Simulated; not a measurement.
The numbers below are computed, except where a source is named.
Ra I, configuration [Xe] 4f14 5d10 6s1.75 6p6 7s2 6d0.25 (fractional occupations, a model configuration). Level of theory: Dirac Kohn-Sham, LDA (Slater exchange, Perdew-Wang correlation), spin-unpolarised, spherical densities, point nucleus; open shells are shared between the two j in proportion to 2j + 1 (a radial shooting solver on a logarithmic mesh with Libxc functionals).

Spin-orbit splittings of the eigenvalues, e(l+1/2) - e(l-1/2), with zeta = 2 splitting/(2l+1) and mean radii in bohr:

shell  occ.  splitting (eV)  zeta (eV)  <r> j=l-1/2  <r> j=l+1/2
2p        6            3073       2049      0.04922      0.05891
3p        6           699.5      466.4       0.1481       0.1656
3d       10           145.1      58.04       0.1432       0.1484
4p        6           178.4      118.9       0.3431       0.3789
4d       10           33.12      13.25       0.3781       0.3891
4f       14           8.235      2.353       0.3851       0.3907
5p        6           39.42      26.28       0.7674       0.8494
5d       10           5.587      2.235       0.9787        1.010
6p        6           5.814      3.876        1.902        2.160
6d     0.25          0.2719     0.1087        3.894        4.133
7p        0          0.4317     0.2878        6.035        6.864

Run time: the calculation behind this needed 0.26 s of wall time on one thread (processor not recorded).
